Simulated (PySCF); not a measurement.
Isomers of C6H11ClO, mass 134.050 u with the commonest isotopes. The calculation used PBE0/pcSseg-1 in PySCF (dipole) on a GFN2-xTB geometry, gas phase. One conformer each, none proved a minimum here; rigid rotors.

Question: Order these by out-of-plane moment Σ m c² = (Ia + Ib − Ic)/2, smallest first.
A. `[CH3:1][CH2:2][CH:3]([CH2:4][CH3:5])[C:6](=[O:7])[Cl:8]` with C1–C2–C3–C4 -174°, C2–C3–C4–C5 174°, C2–C3–C6–O7 61°
B. `[CH3:1][CH:2]([CH3:3])[CH2:4][CH2:5][C:6](=[O:7])[Cl:8]` with C1–C2–C4–C5 64°, C2–C4–C5–C6 174°, C4–C5–C6–O7 4° (4-methylvaleryl chloride)
C. `[CH3:1][CH2:2][C:3]([CH3:4])([CH3:5])[C:6](=[O:7])[Cl:8]` with C1–C2–C3–C4 -62°, C2–C3–C6–O7 -122°
D. `[CH3:1][C:2]([CH3:3])([CH3:4])[CH2:5][C:6](=[O:7])[Cl:8]` with C2–C5–C6–O7 2°
E. `[OH:1][C@H:2]1[CH2:3][CH2:4][C@@H:5]([Cl:6])[CH2:7][CH2:8]1` with H–O1–C2–C3 -62°, O1–C2–C3–C4 -178°, C2–C3–C4–C5 -56°, C3–C4–C5–Cl6 -68°, C4–C5–C7–C8 -54°

Answer: B (21.02 u·Å²), D (56.67 u·Å²), A (71.87 u·Å²), E (76.39 u·Å²), C (111.21 u·Å²).

Question: Order these by rotational constant A, largest first.
A. `[OH:1][C@H:2]1[CH2:3][CH2:4][C@@H:5]([Cl:6])[CH2:7][CH2:8]1` with H–O1–C2–C3 -62°, O1–C2–C3–C4 -178°, C2–C3–C4–C5 -56°, C3–C4–C5–Cl6 -68°, C4–C5–C7–C8 -54°
B. `[CH3:1][CH:2]([CH3:3])[CH2:4][CH2:5][C:6](=[O:7])[Cl:8]` with C1–C2–C4–C5 64°, C2–C4–C5–C6 174°, C4–C5–C6–O7 4° (4-methylvaleryl chloride)
C. `[CH3:1][CH2:2][C:3]([CH3:4])([CH3:5])[C:6](=[O:7])[Cl:8]` with C1–C2–C3–C4 -62°, C2–C3–C6–O7 -122°
D. `[CH3:1][C:2]([CH3:3])([CH3:4])[CH2:5][C:6](=[O:7])[Cl:8]` with C2–C5–C6–O7 2° (3,3-dimethylbutyryl chloride)
E. `[CH3:1][CH2:2][CH:3]([CH2:4][CH3:5])[C:6](=[O:7])[Cl:8]` with C1–C2–C3–C4 -174°, C2–C3–C4–C5 174°, C2–C3–C6–O7 61°

Answer: B (3976 MHz), D (3143 MHz), A (2853 MHz), C (1997 MHz), E (1575 MHz).

Question: Order these by dipole moment, largest first.
A. `[OH:1][C@H:2]1[CH2:3][CH2:4][C@@H:5]([Cl:6])[CH2:7][CH2:8]1` with H–O1–C2–C3 -62°, O1–C2–C3–C4 -178°, C2–C3–C4–C5 -56°, C3–C4–C5–Cl6 -68°, C4–C5–C7–C8 -54°
B. `[CH3:1][CH2:2][CH:3]([CH2:4][CH3:5])[C:6](=[O:7])[Cl:8]` with C1–C2–C3–C4 -174°, C2–C3–C4–C5 174°, C2–C3–C6–O7 61° (2-ethylbutyryl chloride)
C. `[CH3:1][CH:2]([CH3:3])[CH2:4][CH2:5][C:6](=[O:7])[Cl:8]` with C1–C2–C4–C5 64°, C2–C4–C5–C6 174°, C4–C5–C6–O7 4° (4-methylvaleryl chloride)

Answer: C (3.20 D), B (3.04 D), A (1.35 D).

```csv
SMILES,point group,Ia (u·Å²),Ib (u·Å²),Ic (u·Å²),κ,μa (D),μb (D),μc (D)
CCC(CC)C(=O)Cl,Cs,320.84,322.53,499.62,0.97,2.51,0.38,1.66
O[C@H]1CC[C@@H](Cl)CC1,Cs,177.14,437.34,461.70,-0.93,0.42,0.00,1.29
CCC(C)(C)C(=O)Cl,C1,253.06,362.53,393.16,-0.69,2.49,0.23,1.81
CC(C)(C)CC(=O)Cl,near Cs,160.81,542.48,589.96,-0.93,2.40,1.75,0.04
CC(C)CCC(=O)Cl,C1,127.10,763.35,848.41,-0.96,2.76,1.53,0.51
```

Time and hardware: 5 timed runs behind this (PBE0/pcSseg-1 NMR shielding; inputs of 19 atoms) took 32 s to 2 min of wall time each (median 49 s), on one thread of Arm Neoverse V1 (where recorded). Some hosts were shared with other jobs, which can slow a run.
